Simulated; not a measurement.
`[BH2][Zn][CH2]C` + `F[SiH2]C[SiH3]` → `B[SiH2]C[SiH3]` + `C[CH2][Zn][F]`  (redistribution)

Computed with an electronic-structure code on PBE0-D4/def2-TZVP structures; ΔE is electronic, products minus reactants. CCSD(T)/CBS adds triple-zeta CCSD(T) − MP2 to the extrapolated MP2 energy (def2 sets, frozen cores). Functionals use def2-TZVPP. Scalar relativity is left out up to krypton. One conformer a species, not always the lowest.

`[BH2][Zn][CH2]C`:

Cartesian coordinates in Å:
```
B -2.521 1.541 -0.684
Zn -0.956 0.407 0.079
C 0.527 -0.662 0.799
C 1.757 -0.773 -0.104
H -2.396 2.689 -1.011
H -3.629 1.102 -0.836
H 0.815 -0.231 1.766
H 0.144 -1.663 1.031
H 1.517 -1.237 -1.065
H 2.191 0.206 -0.325
H 2.550 -1.377 0.351
```

`F[SiH2]C[SiH3]`:

Cartesian coordinates in Å:
```
F 1.164 -1.813 0.879
Si -0.063 -0.880 1.321
C -0.022 0.691 0.340
Si 0.053 0.472 -1.523
H -1.315 -1.633 1.057
H 0.082 -0.631 2.777
H -0.932 1.254 0.585
H 0.827 1.302 0.663
H 1.355 -0.117 -1.924
H -1.041 -0.430 -1.971
H -0.108 1.784 -2.205
```

`B[SiH2]C[SiH3]`:

Cartesian coordinates in Å:
```
B 1.233 -0.017 2.450
Si -0.162 -0.176 1.013
C 0.385 0.285 -0.724
Si -0.917 0.014 -2.040
H 0.916 -0.135 3.598
H 2.394 0.163 2.219
H -1.363 0.630 1.381
H -0.594 -1.609 1.027
H 0.685 1.339 -0.733
H 1.277 -0.298 -0.979
H -2.134 0.811 -1.732
H -1.298 -1.423 -2.094
H -0.422 0.418 -3.385
```

`C[CH2][Zn][F]`:

```xyz
9

C    -0.246    0.872   -0.714
C    -0.258    0.065    0.582
Zn    0.737   -1.586    0.533
F     1.643   -3.090    0.492
H    -0.673    0.313   -1.550
H    -0.830    1.792   -0.610
H     0.766    1.164   -1.006
H     0.146    0.658    1.407
H    -1.284   -0.188    0.866
```

Question: Is it downhill or uphill in electronic energy at CCSD(T)/CBS, and by how much? (Estimate.)

Answer: the program gave: Uphill: ΔE = +40.8 kJ/mol.

Question: What do these levels give: PBE-D4, HF/def2-TZVPP, MP2/def2-TZVPP, MP2/def2-QZVPP, SCS-MP2/def2-QZVPP, CCSD/CBS(def2)? (Best estimate.)

Answer: the program gave: PBE-D4 28.8, HF/def2-TZVPP 50.3, MP2/def2-TZVPP 47.3, MP2/def2-QZVPP 44.2, SCS-MP2/def2-QZVPP 44.1, CCSD/CBS(def2) 41.8 kJ/mol.

Largest T1 diagnostic among the species: 0.015.

From PBE to PBE0 (25 % exact exchange), in def2-TZVPP and without D4, ΔE moves by +7.0 kJ/mol.

Wall-clock times of runs on species here (9 to 13 atoms): PBE-D4/def2-TZVPP single point (4 runs), 2 to 2.6 s each; PBE0-D4/def2-TZVPP single point (4 runs), 2.2 to 2.9 s each; MP2/def2-QZVPP single point (2 runs), 16 to 23 s each; PBE0-D4/def2-TZVP relaxation (4 runs), 16 to 50 s each; CCSD(T)/def2-TZVPP single point (2 runs), 80 s to 1.7 min each; PBE0-D4/def2-TZVP vibrational analysis, 99 s. They ran on 4 threads of Arm Neoverse V1 or Arm Neoverse V2. The hosts were shared, and the program was a development build.
